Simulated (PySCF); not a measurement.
C₂H₆BFO, SMILES CB(F)CO. Heavy atoms are numbered as in [CH3:1][B:2]([F:3])[CH2:4][OH:5]. Hydrogens are named by the atom that carries them.

The structure is a stationary point at ωB97X-D3(BJ)/def2-SVP. The structure was generated by enumeration, and PubChem lists no compound with its InChIKey, so it may never have been made. The values are those of a single conformer.

All values below come from CAM-B3LYP/def2-TZVP (PySCF).

ESP charges are fitted to the potential on shells at 1.4 to 2.0 van der Waals radii. Atomic charges (e), one atom of each kind:

```tsv
atom	ESP fit	Löwdin	IAO	meta-Löwdin
C1 (CH3)	-0.71	-0.26	-0.60	-0.48
B2	___	-0.65	0.59	0.49
F3	___	0.32	-0.33	-0.30
C4 (CH2)	-0.08	-0.31	-0.22	-0.13
O5 (OH)	-0.65	-0.03	-0.57	-0.55
H on C1	0.18	0.16	0.17	0.14
H on C4	___	0.15	0.14	0.11
H on O5	___	0.17	0.36	0.34
```

### Question
Some entries are withheld; supply them. (An estimate is asked for; the answer gives what the named calculation found.)

### Answer

- B2, ESP fit: 0.77
- F3, ESP fit: -0.38
- H on C4, ESP fit: 0.05
- H on O5, ESP fit: 0.44

### Question
Give the Mayer and Wiberg (Löwdin basis) orders of the bonds. (An estimate is asked for; the answer gives what the named calculation found.)

### Answer

| bond | Mayer | Wiberg |
|---|---|---|
| C1–B2 | 1.06 | 1.34 |
| B2–F3 | 1.21 | 2.03 |
| B2–C4 | 1.03 | 1.22 |
| C4–O5 | 0.97 | 1.55 |
